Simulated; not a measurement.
Isoelectronic series with 34 electrons, each ion in its NIST ground configuration. Method: Dirac Kohn-Sham, PBE, spin-unpolarised, spherical densities, finite nucleus; open shells fill j = l - 1/2 first; Fermi nuclear charge, rms radius of each element as measured or else 0.836 A^(1/3) + 0.57 fm; computed with a radial shooting solver on a logarithmic mesh with Libxc functionals. Total energies (hartree) and orbital eigenvalues (eV):

ion,configuration,E (hartree),4p3/2,4p1/2,4s1/2
Se,[Ar] 3d10 4s2 4p4,-2430.10258,-6.3464,-6.7203,-17.2254
Mo8+,[Ar] 3d10 4s2 4p4,-4031.46995,-154.6064,-157.8227,-184.3496
Sn16+,[Ar] 3d10 4s2 4p4,-6082.04633,-423.6033,-434.0805,-476.8128
Dy32+,[Ar] 3d10 4s2 4p4,-11614.0871,-1303.123,-1355.175,-1432.756
W40+,[Ar] 3d10 4s2 4p4,-15157.8550,-1914.486,-2011.351,-2108.176
Pb48+,[Ar] 3d10 4s2 4p4,-19279.8255,-2642.459,-2810.705,-2928.382
Th56+,[Ar] 3d10 4s2 4p4,-24044.5612,-3489.384,-3767.684,-3907.977
Cf64+,[Ar] 3d10 4s2 4p4,-29544.0409,-4458.026,-4902.773,-5067.486
Sg72+,[Ar] 3d10 4s2 4p4,-35908.4748,-5551.528,-6246.015,-6435.583

Estimate the row of Ce24+ ([Ar] 3d10 4s2 4p4).

Answer. E (hartree) -8600.7296; 4p3/2 -806.5366; 4p1/2 -831.8271; 4s1/2 -891.4759.

Run times: 10 timed runs behind this needed 0.11 to 0.13 s of wall time each (median 0.11 s), on one thread (processor not recorded).
